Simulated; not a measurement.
Results of a calculation; reference values are marked as such.
Kr15+, 21 electrons, occupied as [Ar] 3d3. Level of theory: non-relativistic Kohn-Sham, LDA (Slater exchange, VWN5 correlation), spin-polarised, spherical densities, point nucleus; open shells are filled with parallel spins first (a radial shooting solver on a logarithmic mesh with Libxc functionals).

Unscreened Slater integrals over Kohn-Sham orbitals (eV). They are taken over the spin-up orbitals.

F0(3d,3d): 54.849
F2(3d,3d): 27.735
F4(3d,3d): 17.791
F0(3d,3p): 51.914
F2(3d,3p): 25.237
G1(3d,3p): 28.490
G3(3d,3p): 18.526
F0(3d,3s): 51.276
G2(3d,3s): 21.341
F0(3d,2p): 70.977
F2(3d,2p): 19.125
G1(3d,2p): 16.696
G3(3d,2p): 9.5811
F0(3p,3p): 50.152
F2(3p,3p): 25.384
F0(3p,3s): 49.570
G1(3p,3s): 32.527
F0(3p,2p): 66.943
F2(3p,2p): 15.538
G0(3p,2p): 6.1183
G2(3p,2p): 6.6079
F0(3s,3s): 49.105
F0(3s,2p): 64.756
G1(3s,2p): 6.0842
F0(2p,2p): 153.64
F2(2p,2p): 72.968

Derived for the open shells (J is the average intra-shell exchange parameter used in DFT+U). 3d: Racah B = F2/49 - 5 F4/441 = 0.3643 eV, C = 35 F4/441 = 1.412 eV, C/B = 3.88, F4/F2 = 0.641, J = (F2 + F4)/14 = 3.252 eV.

Cost: the calculation behind this took 0.14 s (wall time) on one thread (processor not recorded).
